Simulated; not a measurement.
`CC(C)BCl` + H₂O → `CC(C)BO` + HCl at 600 K and 1 bar (formal hydrolysis of a B–Cl bond).

Isolated molecules relaxed with PBE0-D4/def2-TZVP; ΔE leaves out vibrations. CCSD(T)/CBS is the MP2 limit (def2-TZVPP, def2-QZVPP) plus CCSD(T) − MP2 in def2-TZVPP, frozen cores. This one scheme is used for every species. Each species was taken in one conformer, which may not be the lowest.

```csv
species,CCSD(T)/CBS energy (Eh),H − E (kJ/mol),S (J/(mol·K))
`CC(C)BCl`,-603.58867,344.6,442.2
H₂O,-76.37941,76.8,212.8
`CC(C)BO`,-219.60044,383.7,437.0
HCl,-460.38127,35.4,207.2
```

H − E and S are ideal-gas, rigid-rotor, harmonic terms from PBE0-D4/def2-TZVP, for one conformer and one mirror image of each species. 1 Eh = 2625.50 kJ/mol, R = 8.31446 J/(mol·K).

**Question.** By hand: ΔE, ΔH, ΔS and ΔG.

**Answer.** ΔE = (-219.60044) + (-460.38127) − (-603.58867) − (-76.37941) = -0.01363 Eh = -35.8 kJ/mol. Δ(H − E) = 383.7 + 35.4 − 344.6 − 76.8 = -2.3, so ΔH = -38.1 kJ/mol. ΔS = 437.0 + 207.2 − 442.2 − 212.8 = -10.8 J/(mol·K). ΔG = -38.1 − 600 × (-10.8)/1000 = -31.6 kJ/mol.

**Question.** By hand: the equilibrium constant, and the temperature at which ΔG would vanish if ΔH and ΔS stayed fixed.

**Answer.** log₁₀ K = −ΔG/(RT ln 10) = 2.8. ΔG = 0 at ΔH/ΔS = 3528 K, far beyond where these terms or the molecules hold.

The number of gas molecules stays the same, so ΔS is small and ΔH decides. A doubt of 5 kJ/mol in ΔE shifts log₁₀ K by 0.4 here. Other conformers and mirror images would add mixing entropy, several J/(mol·K) or more a flexible species. Modes under 60 cm⁻¹, often nearly free rotors, make the harmonic entropy too high. These are equilibria of isolated gas molecules and say nothing of rates. Largest T1 diagnostic: 0.011 (customary marks: 0.02 for closed shells, 0.045 for open ones).

Wall-clock times of runs on species here (2 to 14 atoms): CCSD(T)/def2-QZVPP single point (2 runs), 0.95 to 1.4 s each on 2 threads; PBE0-D4/def2-TZVP relaxation (4 runs), 0.65 to 49 s each on 2 to 4 threads; MP2/def2-QZVPP single point (2 runs), 30 to 40 s each on 4 threads; CCSD(T)/def2-TZVPP single point (4 runs), 0.25 s to 4.3 min each on 2 to 4 threads. The processor was Arm Neoverse V1 (where recorded). Some hosts were shared with other jobs. The program was a development build.
